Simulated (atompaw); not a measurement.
**neptunium (Np): variants of one PAW (atompaw) potential**

Base potential:

| Item | Value |
| --- | --- |
| Element | Np (Z = 93) |
| Generator | atompaw 4.2.0.5 |
| Type | PAW |
| Functional | PBE |
| Relativity | scalar-relativistic |
| Frozen core | [Xe] 4f14 5d10 |
| Valence charge | 15 |
| Reference configuration | 5f4 6s2 6p6 6d1 7s1.5 7p0 (charge +0.5) |
| Partial waves | 6s (bound); 7s (bound); 6p (bound); 7p (bound, empty); 6d (bound); 6d channel at 0.85 Ry; 5f (bound); 5f channel at 1.65 Ry |
| Local potential | ultrasoft scheme with l = 4 at 0 Ry, radius 2.25 bohr |
| Core correction | smooth core density matched at 1.80 bohr |
| Augmentation charge | besselshape compensation charge, radius 2.35 bohr; PAW radius 3.00 bohr; waves and projectors: bloechl |

All-electron outer shells of the reference configuration (PBE, scalar-relativistic, ld1.x):

| shell | level (eV) | outermost node (bohr) | outermost maximum (bohr) |
| --- | --- | --- | --- |
| 5p | -220.30 | 0.40 | 0.69 |
| 5d | -107.60 | 0.42 | 0.78 |
| 6s | -52.91 | 0.76 | 1.32 |
| 6p | -26.95 | 0.87 | 1.58 |
| 5f | -7.21 | 0.43 | 1.02 |
| 7s | -6.79 | 1.71 | 3.34 |
| 6d | -4.97 | 1.05 | 2.32 |
| 7p | -3.16 | 2.16 | 4.62 |

Cutoffs, loose and tight: the cutoffs (Ry, on a coarse ladder) from which the occupation-weighted sum of valence levels, in a spherical-Bessel basis at the reference potential, stays within 10 and 1 mRy of its value at 400 Ry. They see the waves, projectors and local potential, not the compensation charge or the core. A dash means not determined.

A true bound ghost makes a file unfit for plane-wave use even where its test errors are small: the radial tests pick states by their node count and pass the ghost by.

| change | outcome | cutoff, loose | cutoff, tight | bound ghosts |
| --- | --- | --- | --- | --- |
| base | generated | 35 Ry | 45 Ry | none |
| local potential ultrasoft scheme with l = 4 at 0 Ry, radius 1.26 bohr | failed: atompaw: terminating projector 1000 | – | – | – |
| local potential ultrasoft scheme with l = 4 at 0 Ry, radius 1.42 bohr | failed: atompaw: terminating projector 1000 | – | – | – |
| local potential ultrasoft scheme with l = 4 at 0 Ry, radius 1.62 bohr | generated, no UPF (negative core plus compensation charge) | 80 Ry | 90 Ry | s |
| local potential ultrasoft scheme with l = 4 at 0 Ry, radius 1.84 bohr | generated, no UPF (negative core plus compensation charge) | 50 Ry | 70 Ry | s |
| local potential ultrasoft scheme with l = 4 at 0 Ry, radius 2.18 bohr | generated | 35 Ry | 45 Ry | none |
| local potential ultrasoft scheme with l = 4 at 0 Ry, radius 2.32 bohr | generated | 30 Ry | 40 Ry | none |
| local potential ultrasoft scheme with l = 4 at 0 Ry, radius 2.50 bohr | generated | 30 Ry | 35 Ry | none |
| local potential ultrasoft scheme with l = 4 at 0 Ry, radius 2.74 bohr | generated | 30 Ry | 35 Ry | none |
| local potential ultrasoft scheme with l = 4 at 0 Ry, radius 2.94 bohr | generated | 25 Ry | 35 Ry | none |

(1) What comes out with this change to the base: local potential ultrasoft scheme with l = 4 at 0 Ry, radius 2.00 bohr?

## Answers

(1) outcome: generated; cutoff, loose: 40 Ry; cutoff, tight: 50 Ry; bound ghosts: none.

Reading the sweep of the r_vloc (base included, trends over the rows without a ghost): The loose cutoff falls from 40 Ry at 2 to 25 Ry at 2.94 bohr. Bound ghosts are found at 1.62, 1.84 bohr. The generation fails at 1.26, 1.42 bohr.

Cost: 10 timed runs behind this (2 unconverged or failed) lasted 14 to 17 s of wall time each (median 16 s), on one thread (processor not recorded).
